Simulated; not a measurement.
Reactions of CH₆BClSi, SMILES `B[SiH2]CCl`.

Program: an electronic-structure code. Geometries: PBE0-D4/def2-TZVP. ΔE: electronic, gas phase. CBS: MP2 limit from def2 TZ/QZ plus the TZ coupled-cluster correction, frozen cores. This one scheme is used for every species. Double bonds are as drawn, so ΔE can hold a change between cis and trans. Elements past krypton have def2 core potentials. For Br, Ge, Sb outer-core shells are correlated without core-valence functions, which leaves a few kJ/mol of doubt a bond. Scalar relativity is left out up to krypton. Each species was taken in one conformer, which may not be the lowest. Close contacts that the SMILES don't draw, and that count in the energies: Cl···B 2.22 Å in `B[SiH2]CCl`.

Problem. Order these by ΔE at CCSD(T)/CBS, lowest first. (Best estimate.)
A. `B[SiH2]CCl` + `C[SiH](C)Br` → `B[SiH](C)C` + `ClC[SiH2]Br`
B. `B[SiH2]CCl` + `C=N` → `B[SiH2]N=C` + `CCl`
C. `B[SiH2]CCl` + `O[CH2][GeH2][SiH3]` → `OC[SiH2]CCl` + `[BH2][GeH2][SiH3]`
D. `B[SiH2]CCl` + `C/N=C\Br` → `B[SiH2]Br` + `C/N=C\CCl`
E. `B[SiH2]CCl` + `[SiH3]C[O][SbH2]` → `ClC[SiH2][SbH2]` + `BOC[SiH3]`
F. `B[SiH2]CCl` + H–F → `B[SiH2]CF` + HCl
G. `B[SiH2]CCl` + `C[SiH2]F` → `B[SiH2][SiH](C)F` + `CCl`

Solution. E (-215.7 kJ/mol), D (-92.7 kJ/mol), B (-40.7 kJ/mol), C (-32.5 kJ/mol), G (-10.6 kJ/mol), A (+20.7 kJ/mol), F (+46.6 kJ/mol).

Largest T1 diagnostic: 0.014, for `[SiH3]C[O][SbH2]`.

Wall times of runs on species here (2 to 13 atoms): PBE0-D4/def2-TZVP relaxation (21 runs), 0.65 s to 2.2 min each; PBE0-D4/def2-TZVP vibrational analysis (15 runs), 1.2 s to 3 min each. They ran on 2 to 4 threads of various AMD EPYC, Arm Neoverse and Intel Xeon processors (where recorded). Some hosts were shared with other jobs. The program was a development build.
